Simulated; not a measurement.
Reactions of C$_{4}$H$_{8}$O, SMILES `C=CCCO`.

Calculated with an electronic-structure code (gas phase, PBE0-D4/def2-TZVP geometries, no zero-point term in ΔE). CCSD(T)/CBS is the MP2 limit (def2-TZVPP, def2-QZVPP) plus CCSD(T) − MP2 in def2-TZVPP, frozen cores. This one scheme is used for every species, atoms too. Open shells (•) are unrestricted, without spin–orbit coupling. Spin–orbit coupling would lower the free atoms: a little for C, O. One conformer a species, not always the lowest.

Q: Order these by ΔE at CCSD(T)/CBS, lowest first. (An estimate is asked.)
A. `C=CCCO` → 4 C• + 8 H• + O•
B. `C=CCCO` + `[SiH3]S` → `OCC[SiH2]S` + ethylene
C. `C=CCCO` + H₂ → ethanol + ethylene
D. `C=CCCO` + dimethylamine → `C=CN(C)C` + ethanol
E. `C=CCCO` → `[CH2]` (triplet) + `C=CCO`
F. `C=CCCO` + `CC[SiH3]` → `CC([SiH3])CO` + propene
G. `C=CCCO` + `O=CO` → `C=CCOC=O` + CH₃OH
H. `C=CCCO` + `[SiH3]S` → `C=CCS[SiH3]` + CH₃OH

A: C (-0.50 eV), B (-0.34 eV), D (-0.10 eV), F (0.00 eV), H (+0.19 eV), G (+0.52 eV), E (+4.54 eV), A (+54.31 eV).

Largest T1 diagnostic: 0.016, for `O=CO`.

Wall times of runs on species here: PBE0-D4/def2-TZVP vibrational analysis (14 runs), 0.15 s to 3.4 min each. They ran on 2 to 4 threads of various AMD EPYC and Arm Neoverse processors (where recorded). Some shared hosts; development build.
